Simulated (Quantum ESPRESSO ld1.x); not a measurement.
The run below uses ld1.x (Quantum ESPRESSO 7.5).

```
 &input
    zed=84.0,
    iswitch=1,
    rel=2,
    dft='PW',
    config='[Hg] 6p2',
    rel_dist='average',
    lsmall=.true.,
    prefix='ld1',
    max_out_wfc=37,
    file_charge='ld1.rho',
 /
```

Standard output:

```
     Program LD1 v.7.5 starts

     --------------------------- All-electron run ----------------------------

     dirac relativistic calculation

     atomic number is 84.00
     dft =PW   lsd =0 sic =0 latt =0  beta=0.20 tr2=1.0E-14
     Exchange-correlation= PW
                           (   1   4   0   0   0   0   0)
     mesh =2131 r(mesh) = 100.40211 a.u. xmin = -8.00 dx = 0.00800
     1 Ry =  13.60569312 eV, c = 137.03599908

     n l j   nl                  e(Ry)          e(Ha)          e(eV)
     Spin orbit split results
     1 0 0.5 1S 1( 2.00)     -6839.8651     -3419.9326    -93061.1061
     2 0 0.5 2S 1( 2.00)     -1234.5348      -617.2674    -16796.7018
     2 1 0.5 2P 1( 2.00)     -1186.8953      -593.4476    -16148.5330
     2 1 1.5 2P 1( 4.00)     -1006.4955      -503.2477    -13694.0682
     3 0 0.5 3S 1( 2.00)      -300.5752      -150.2876     -4089.5336
     3 1 0.5 3P 1( 2.00)      -279.0103      -139.5051     -3796.1279
     3 1 1.5 3P 1( 4.00)      -238.4860      -119.2430     -3244.7678
     4 0 0.5 4S 1( 2.00)       -70.8788       -35.4394      -964.3555
     4 1 0.5 4P 1( 2.00)       -61.4674       -30.7337      -836.3065
     4 1 1.5 4P 1( 4.00)       -51.3943       -25.6972      -699.2556
     3 2 1.5 3D 1( 4.00)      -203.2092      -101.6046     -2764.8024
     3 2 2.5 3D 1( 6.00)      -194.6478       -97.3239     -2648.3176
     5 0 0.5 5S 1( 2.00)       -13.9616        -6.9808      -189.9577
     5 1 0.5 5P 1( 2.00)       -10.6370        -5.3185      -144.7235
     5 1 1.5 5P 1( 4.00)        -8.6215        -4.3108      -117.3020
     4 2 1.5 4D 1( 4.00)       -36.1005       -18.0502      -491.1723
     4 2 2.5 4D 1( 6.00)       -34.2212       -17.1106      -465.6038
     6 0 0.5 6S 1( 2.00)        -2.5183        -1.2591       -34.2626
     5 2 1.5 5D 1( 4.00)        -3.9390        -1.9695       -53.5934
     5 2 2.5 5D 1( 6.00)        -3.6825        -1.8412       -50.1028
     4 3 2.5 4F 1( 6.00)       -14.3064        -7.1532      -194.6487
     4 3 3.5 4F 1( 8.00)       -13.8667        -6.9333      -188.6660
     6 1 0.5 6P 1( 0.67)        -1.7549        -0.8774       -23.8766
     6 1 1.5 6P 1( 1.33)        -1.5139        -0.7570       -20.5982
     Averaged results
     1 0     1S 1( 2.00)     -6839.8651     -3419.9326    -93061.1061
     2 0     2S 1( 2.00)     -1234.5348      -617.2674    -16796.7018
     2 1     2P 1( 6.00)     -1066.6287      -533.3144    -14512.2232
     3 0     3S 1( 2.00)      -300.5752      -150.2876     -4089.5336
     3 1     3P 1( 6.00)      -251.9941      -125.9971     -3428.5545
     4 0     4S 1( 2.00)       -70.8788       -35.4394      -964.3555
     4 1     4P 1( 6.00)       -54.7520       -27.3760      -744.9392
     3 2     3D 1(10.00)      -198.0723       -99.0362     -2694.9115
     5 0     5S 1( 2.00)       -13.9616        -6.9808      -189.9577
     5 1     5P 1( 6.00)        -9.2934        -4.6467      -126.4425
     4 2     4D 1(10.00)       -34.9729       -17.4865      -475.8312
     6 0     6S 1( 2.00)        -2.5183        -1.2591       -34.2626
     5 2     5D 1(10.00)        -3.7851        -1.8926       -51.4990
     4 3     4F 1(14.00)       -14.0551        -7.0276      -191.2300
     6 1     6P 1( 2.00)        -1.5943        -0.7971       -21.6910

     final scf error:  9.6E-15 reached in  25 iterations

     Etot =  -44469.927936 Ry,  -22234.963968 Ha, -605044.192697 eV

     Ekin =   52256.219793 Ry,   26128.109896 Ha,  710982.090270 eV
     Encl = -112876.604091 Ry,  -56438.302046 Ha,-1535764.436031 eV
     Eh   =   16939.762649 Ry,    8469.881325 Ha,  230477.212184 eV
     Exc  =    -789.306287 Ry,    -394.653143 Ha,  -10739.059120 eV

     normalization and overlap integrals

     s(1S/1S) =  1.000000  <r> =   0.0155  <r2> =    0.0003  r(max) =   0.0095
     s(1S/2S) = -0.000000
     s(1S/3S) = -0.000000
     s(1S/4S) =  0.000000
     s(1S/5S) =  0.000000
     s(1S/6S) =  0.000000
     s(2S/2S) =  1.000000  <r> =   0.0647  <r2> =    0.0050  r(max) =   0.0553
     s(2S/3S) =  0.000000
     s(2S/4S) =  0.000000
     s(2S/5S) =  0.000000
     s(2S/6S) =  0.000000
     s(2P/2P) =  1.000000  <r> =   0.0529  <r2> =    0.0035  r(max) =   0.0408
     s(2P/3P) =  0.000000
     s(2P/4P) =  0.000000
     s(2P/5P) =  0.000000
     s(2P/6P) =  0.000000
     s(2P/2P) =  1.000000  <r> =   0.0621  <r2> =    0.0047  r(max) =   0.0483
     s(2P/3P) =  0.000000
     s(2P/4P) =  0.000000
     s(2P/5P) =  0.000000
     s(2P/6P) =  0.000000
     s(3S/3S) =  1.000000  <r> =   0.1682  <r2> =    0.0325  r(max) =   0.1565
     s(3S/4S) =  0.000000
     s(3S/5S) =  0.000000
     s(3S/6S) =  0.000000
     s(3P/3P) =  1.000000  <r> =   0.1588  <r2> =    0.0295  r(max) =   0.1456
     s(3P/4P) =  0.000000
     s(3P/5P) =  0.000000
     s(3P/6P) =  0.000000
     s(3P/3P) =  1.000000  <r> =   0.1755  <r2> =    0.0358  r(max) =   0.1616
     s(3P/4P) =  0.000000
     s(3P/5P) =  0.000000
     s(3P/6P) =  0.000000
     s(4S/4S) =  1.000000  <r> =   0.3701  <r2> =    0.1548  r(max) =   0.3511
     s(4S/5S) =  0.000000
     s(4S/6S) =  0.000000
     s(4P/4P) =  1.000000  <r> =   0.3705  <r2> =    0.1564  r(max) =   0.3483
     s(4P/5P) =  0.000000
     s(4P/6P) =  0.000000
     s(4P/4P) =  1.000000  <r> =   0.4056  <r2> =    0.1870  r(max) =   0.3803
     s(4P/5P) =  0.000000
     s(4P/6P) =  0.000000
     s(3D/3D) =  1.000000  <r> =   0.1521  <r2> =    0.0272  r(max) =   0.1251
     s(3D/4D) =  0.000000
     s(3D/5D) =  0.000000
     s(3D/3D) =  1.000000  <r> =   0.1572  <r2> =    0.0289  r(max) =   0.1291
     s(3D/4D) =  0.000000
     s(3D/5D) = -0.000000
     s(5S/5S) =  1.000000  <r> =   0.8091  <r2> =    0.7334  r(max) =   0.7506
     s(5S/6S) =  0.000000
     s(5P/5P) =  1.000000  <r> =   0.8582  <r2> =    0.8296  r(max) =   0.7876
     s(5P/6P) =  0.000000
     s(5P/5P) =  1.000000  <r> =   0.9464  <r2> =    1.0091  r(max) =   0.8600
     s(5P/6P) = -0.000000
     s(4D/4D) =  1.000000  <r> =   0.4081  <r2> =    0.1923  r(max) =   0.3713
     s(4D/5D) =  0.000000
     s(4D/4D) =  1.000000  <r> =   0.4192  <r2> =    0.2027  r(max) =   0.3803
     s(4D/5D) = -0.000000
     s(6S/6S) =  1.000000  <r> =   1.9707  <r2> =    4.3492  r(max) =   1.7527
     s(5D/5D) =  1.000000  <r> =   1.1479  <r2> =    1.5152  r(max) =   0.9853
     s(5D/5D) =  1.000000  <r> =   1.1869  <r2> =    1.6209  r(max) =   1.0092
     s(4F/4F) =  1.000000  <r> =   0.4261  <r2> =    0.2162  r(max) =   0.3319
     s(4F/4F) =  1.000000  <r> =   0.4322  <r2> =    0.2223  r(max) =   0.3373
     s(6P/6P) =  1.000000  <r> =   2.2913  <r2> =    5.9090  r(max) =   2.0081
     s(6P/6P) =  1.000000  <r> =   2.5434  <r2> =    7.2668  r(max) =   2.2282

     ------------------------ End of All-electron run ------------------------
```

Run on one thread of a shared host, so times are rough (Intel(R) Xeon(R) Processor @ 2.60GHz): 0.82 s of CPU time, 0.83 s wall, 25 iterations on 2131 mesh points.
